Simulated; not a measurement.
Reactions of AlH5S2Si (`[SiH3][S][AlH][SH]`).

Program: an electronic-structure code. Geometries: PBE0-D4/def2-TZVP. ΔE: electronic, gas phase. CCSD(T)/CBS adds triple-zeta CCSD(T) − MP2 to the extrapolated MP2 energy (def2 sets, frozen cores). This one scheme is used for every species. Double bonds are as drawn, so ΔE can hold a change between cis and trans. Functionals use def2-TZVPP. def2 core potentials past Kr. For Ge, Sb, Se outer-core shells are correlated without core-valence functions, which leaves a few kJ/mol of doubt a bond. Scalar relativity is left out up to krypton. One conformer a species, not always the lowest.

```tsv
reaction	PBE0-D4 (kJ/mol)	HF/CBS(def2) (kJ/mol)	CCSD/CBS(def2) (kJ/mol)	CCSD(T)/CBS(def2) (kJ/mol)
`[SiH3][S][AlH][SH]` + `C=NCO` → `C=[N][AlH][SH]` + `OCS[SiH3]`	64	60	63	63
`[SiH3][S][AlH][SH]` + SiH₄ → `[SiH3][AlH][SH]` + `[SiH3]S`	108	116	116	117
`[SiH3][S][AlH][SH]` + `CO[SiH2]F` → `C[O][AlH][SH]` + `F[SiH2]S[SiH3]`	29	35	32	32
`[SiH3][S][AlH][SH]` + `CC(N)S` → `[AlH2][S][SiH3]` + `CC(N)(S)S`	162	171	163	160
`[SiH3][S][AlH][SH]` + `B[Se]C` → `B[Se][CH2][AlH][SH]` + `[SiH3]S`	104	124	106	104
`[SiH3][S][AlH][SH]` + `[SiH3]/C=C\S` → `[SiH3][AlH][SH]` + `[SiH3]S/C=C/S`	147	157	158	159
`[SiH3][S][AlH][SH]` + `N[Si](N)(O)O` → `N[Si](N)(O)O[SiH3]` + `[SH][AlH][SH]`	-34	-69	-48	-44
`[SiH3][S][AlH][SH]` + `[Cl][SbH2]` → `[SiH3][SbH][Cl]` + `[SH][AlH][SH]`	24	30	25	26
`[SiH3][S][AlH][SH]` + `C[SiH2][CH2][GeH3]` → `C[SiH2][CH2][AlH][SH]` + `[SiH3][S][GeH3]`	44	46	50	50
`[SiH3][S][AlH][SH]` + `O[Si]1(F)CO1` → `[F][AlH][S][SiH3]` + `O[Si]1(S)CO1`	8	15	8	8
```

Largest T1 diagnostic: 0.014, for `B[Se][CH2][AlH][SH]`.

Wall times of runs on species here (4 to 14 atoms): PBE0-D4/def2-TZVPP single point (28 runs), 0.45 to 7.5 s each on 2 to 4 threads, plus one NVIDIA H100 GPU for 2 of the runs; PBE0-D4/def2-TZVP vibrational analysis (21 runs), 9 s to 8.5 min each on 2 to 4 threads. They ran on various AMD EPYC, Arm Neoverse and Intel Xeon processors (where recorded). Some hosts and some GPUs were shared, and the program was a development build.
